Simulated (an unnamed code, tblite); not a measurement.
Removing an electron: [In(NMe2)H3]- (C2H9InN⁻). Charge -1, multiplicity 1. Geometry: PBE0-D4/def2-SVPD. The unnamed code, gas phase; energy differences of separate SCF runs; the oxidised species was run as a doublet alone.

| atom | x (Å) | y (Å) | z (Å) |
| --- | --- | --- | --- |
| In1 | 1.1917 | -1.4710 | -0.2141 |
| N2 | -0.2452 | 0.1429 | -0.3834 |
| C3 | 0.2632 | 1.4660 | -0.2323 |
| C4 | -1.4712 | -0.0213 | 0.3250 |
| H5 | -0.4531 | 2.2337 | -0.6133 |
| H6 | 1.2033 | 1.5934 | -0.7941 |
| H7 | 0.4781 | 1.7602 | 0.8294 |
| H8 | -1.8693 | -1.0410 | 0.1926 |
| H9 | -1.3932 | 0.1547 | 1.4307 |
| H10 | -2.2574 | 0.6866 | -0.0332 |
| H11 | 2.5019 | -1.0446 | -1.3382 |
| H12 | 0.2934 | -2.9412 | -0.6540 |
| H13 | 1.7578 | -1.5185 | 1.4849 |

In the def2 sets In takes a core potential; there is no spin–orbit coupling. The xTB rows come from tblite.

| level | −HOMO (eV) | vertical IE (eV) | −LUMO (eV) | HOMO–LUMO gap (eV) | remarks |
| --- | --- | --- | --- | --- | --- |
| GFN2-xTB | 4.41 | 7.77 | -1.00 | 5.40 | – |
| PBE-D4/def2-TZVPD | -0.12 | 2.71 | -2.86 | 2.74 | HOMO above zero (-1 singlet) |
| PBE0-D4/def2-TZVPD | 1.04 | 2.74 | -3.32 | 4.35 | – |

(1) Estimate the rows for GFN1-xTB, r2SCAN-D4/def2-TZVPD.

Answers

(1) 
| level | −HOMO (eV) | vertical IE (eV) | −LUMO (eV) | HOMO–LUMO gap (eV) |
| --- | --- | --- | --- | --- |
| GFN1-xTB | 4.11 | 7.53 | -0.38 | 4.49 |
| r2SCAN-D4/def2-TZVPD | 0.03 | 2.62 | -3.50 | 3.52 |

  A HOMO above zero means that the electron is unbound at that level or that self-interaction error raises the level; the energy of removing that electron tells which. Raw xTB energy differences between charge states are shifted by several eV; the methods need an empirical correction for them.

Wall time of the runs with 13 atoms in the input: PBE-D4/def2-TZVPD single point in the unnamed code (2 runs), 3.2 to 7 s each on 4 threads; PBE0-D4/def2-TZVPD single point in the unnamed code (2 runs), 4.3 to 10 s each on 4 threads; r2SCAN-D4/def2-TZVPD single point in the unnamed code (2 runs), 7.5 to 13 s each on 4 threads. They ran on Arm Neoverse V1. The hosts were shared with other jobs. The unnamed code was a development build.
